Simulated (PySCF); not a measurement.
In(H)2(Cl)(HOMe) (CH6ClInO), SMILES CO.[Cl][InH2] (of its parts, which are bonded in the computed structure), neutral, multiplicity 1.

Geometry: PBE0-D3(BJ)/def2-SVP. The def2 effective core potentials stand for the cores of In; spin–orbit coupling is left out.

Computed with PySCF with PBE/def2-TZVP.

The molecule is in vacuum.

```json
{
 "total_energy": "-767.03953 hartree",
 "highest_occupied_level": "-6.58 eV",
 "lowest_empty_level": "-1.44 eV",
 "orbital_gap": "5.14 eV",
 "dipole_moment": "3.62 D",
 "quadrupole, principal values (traceless, Buckingham form, about the centre of nuclear charge)": "-7.78, -4.54, 12.32 D·Å",
 "mean_static_polarisability": "70.9 bohr³ (10.51 Å³)",
 "polarisability_principal_values": "62.9, 73.5, 76.4 bohr³"
}
```
